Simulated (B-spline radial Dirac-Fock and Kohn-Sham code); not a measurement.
**Binding energies of Rf**

System: the free rutherfordium atom in the configuration [Rn] 5f14 6d1 7s2 7p1 (an excited configuration); nuclear rms radius 5.9532 fm (A = 267).

Input of the calculation (task.json; shells as n, l, electrons):

```json
{"items": [{
  "Z": 104,
  "q": 0,
  "cfg": [[1, 0, 2], [2, 0, 2], [2, 1, 6], [3, 0, 2], [3, 1, 6], [3, 2, 10], [4, 0, 2], [4, 1, 6], [4, 2, 10], [4, 3, 14], [5, 0, 2], [5, 1, 6], [5, 2, 10], [5, 3, 14], [6, 0, 2], [6, 1, 6], [6, 2, 1], [7, 0, 2], [7, 1, 1]],
  "A": 267,
  "rrms": 5.9532,
  "do": ["binding"]
}]}
```

Command: `python xray_run.py task.json out`

Model: ΔSCF Dirac-Fock with Breit, self-energy and vacuum polarisation, finite nucleus, configuration average. Program: an atomic code on a B-spline grid. Electron correlation is not included. Energies are counted from the vacuum level.

All terms are in eV, carry their sign (relaxation lowers the binding energy) and add up to the binding energy; ⟨r⟩ is the mean radius of the orbital in the initial state.

```csv
subshell,−ε (Koopmans),relaxation,Gaunt,retardation,self-energy,vacuum polarisation,binding energy,⟨r⟩ (bohr)
1s,158073.6,-121.62,-825.04,80.37,-574.85,175.08,156807.6,0.011
2s,31230.1,-73.91,-108.07,8.90,-103.15,31.10,30985.0,0.046
2p1/2,30237.3,-80.90,-179.73,14.85,-16.54,5.81,29980.8,0.037
2p3/2,23039.5,-71.67,-104.86,26.92,-9.56,-0.85,22879.5,0.049
3s,8281.9,-44.23,-22.78,2.02,-24.17,7.44,8200.2,0.121
3p1/2,7823.2,-46.25,-37.09,2.39,-4.56,1.55,7739.2,0.113
3p3/2,6098.6,-41.15,-21.05,5.70,-2.70,-0.27,6039.1,0.134
3d3/2,5395.5,-45.42,-16.25,1.69,1.33,-0.31,5336.5,0.115
3d5/2,5077.1,-43.87,-11.53,1.84,0.57,-0.28,5023.9,0.121
4s,2310.8,-23.49,-5.67,0.51,-6.73,2.09,2277.5,0.261
4p1/2,2094.0,-23.85,-9.29,0.56,-1.15,0.42,2060.7,0.258
4p3/2,1612.6,-21.12,-4.71,1.45,-0.65,-0.10,1587.4,0.297
4d3/2,1274.4,-21.70,-2.96,0.25,0.42,-0.10,1250.3,0.290
4d5/2,1190.7,-20.96,-1.78,0.31,0.22,-0.10,1168.4,0.301
4f5/2,745.7,-22.32,-0.25,-0.11,0.41,-0.08,723.3,0.282
4f7/2,722.2,-21.92,0.30,-0.10,0.32,-0.08,700.7,0.287
5s,568.6,-11.53,-1.39,0.12,-1.83,0.57,554.5,0.530
5p1/2,475.0,-11.22,-2.23,0.11,-0.26,0.10,461.5,0.544
5p3/2,347.4,-9.48,-0.98,0.35,-0.12,-0.04,337.2,0.624
5d3/2,209.2,-8.62,-0.42,0.03,0.14,-0.03,200.3,0.677
5d5/2,190.0,-8.13,-0.16,0.04,0.09,-0.03,181.8,0.705
5f5/2,32.09,-5.97,0.16,-0.04,0.09,-0.02,26.31,0.915
5f7/2,28.87,-5.71,0.23,-0.04,0.08,-0.02,23.41,0.944
6s,93.91,-3.70,-0.24,0.01,-0.37,0.12,89.73,1.156
6p1/2,61.97,-3.40,-0.35,0.01,-0.03,0.01,58.22,1.263
6p3/2,39.18,-2.48,-0.10,0.05,0.01,-0.01,36.64,1.531
6d,7.88,-1.05,0.02,0.00,0.03,-0.01,6.86,2.555
7s,9.29,-0.51,-0.01,0.00,-0.03,0.01,8.75,3.292
7p,4.07,-0.12,-0.01,0.00,0.01,0.00,3.95,5.349
```

For the deepest level, K (1s), the Breit terms make up -0.475 % of the binding energy, QED -0.255 % and orbital relaxation -0.078 %.
